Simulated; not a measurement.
Cn I, configuration [Rn] 5f14 6d10 7s2 (a chosen configuration; the ground configuration is not known).

Method: scalar-relativistic Kohn-Sham, TASK exchange with Perdew-Wang LDA correlation, spin-polarised, spherical densities, finite nucleus; meta-GGA in the generalised Kohn-Sham scheme; Fermi nuclear charge, rms radius 6.07 fm (estimated from 0.836 A^(1/3) + 0.57 fm); computed with a radial shooting solver on a logarithmic mesh with Libxc functionals.

Energy parts (eV):
total: -1276589.56
kinetic: 1689605.46
electron-nucleus: -3402921.24
Hartree: 455148.07
exchange-correlation: -18421.85

Orbitals (lengths in bohr, moments of r in powers of bohr; r(max) is where P^2 peaks; r(90%) holds 90 % of the orbital's charge):
| orbital | occ. | eigenvalue (eV) | <r^2> | r(90%) | r(max) |
|---|---|---|---|---|---|
| 1s | 2 | -192374.9 | 0.0001407 | 0.0187 | 0.005270 |
| 2s | 2 | -39212.06 | 0.002045 | 0.0653 | 0.03429 |
| 2p | 6 | -29463.37 | 0.002132 | 0.0685 | 0.03185 |
| 3s | 2 | -10525.54 | 0.01332 | 0.159 | 0.09935 |
| 3p | 6 | -7920.742 | 0.01602 | 0.176 | 0.1080 |
| 3d | 10 | -6334.067 | 0.01371 | 0.167 | 0.08952 |
| 4s | 2 | -3011.181 | 0.05955 | 0.328 | 0.2204 |
| 4p | 6 | -2166.101 | 0.07549 | 0.371 | 0.2468 |
| 4d | 10 | -1560.495 | 0.08149 | 0.392 | 0.2496 |
| 4f | 14 | -997.5193 | 0.07369 | 0.384 | 0.2103 |
| 5s | 2 | -780.3248 | 0.2307 | 0.639 | 0.4398 |
| 5p | 6 | -498.9554 | 0.3102 | 0.744 | 0.5040 |
| 5d | 10 | -277.5422 | 0.3986 | 0.855 | 0.5542 |
| 6s | 2 | -140.3160 | 0.9662 | 1.31 | 0.8729 |
| 5f | 14 | -73.9655 | 0.5868 | 1.07 | 0.6123 |
| 6p | 6 | -63.9400 | 1.544 | 1.68 | 1.062 |
| 7s | 2 | -10.3014 | 6.404 | 3.47 | 2.054 |
| 6d | 10 | -8.5062 | 3.509 | 2.65 | 1.387 |

The highest occupied level is 6d at -8.506 eV. The density falls to 0.001 e/bohr^3 at r = 4.19 bohr. The electron density at the nucleus is 4.084e+07 e/bohr^3 (large components only). Summed over all electrons, <r^2> = 76.32 bohr^2, which gives a Langevin (diamagnetic) susceptibility term of -60.4 x 10^-6 cm^3/mol.

Timing: the calculation behind this took 0.38 s of wall time on one thread (processor not recorded).
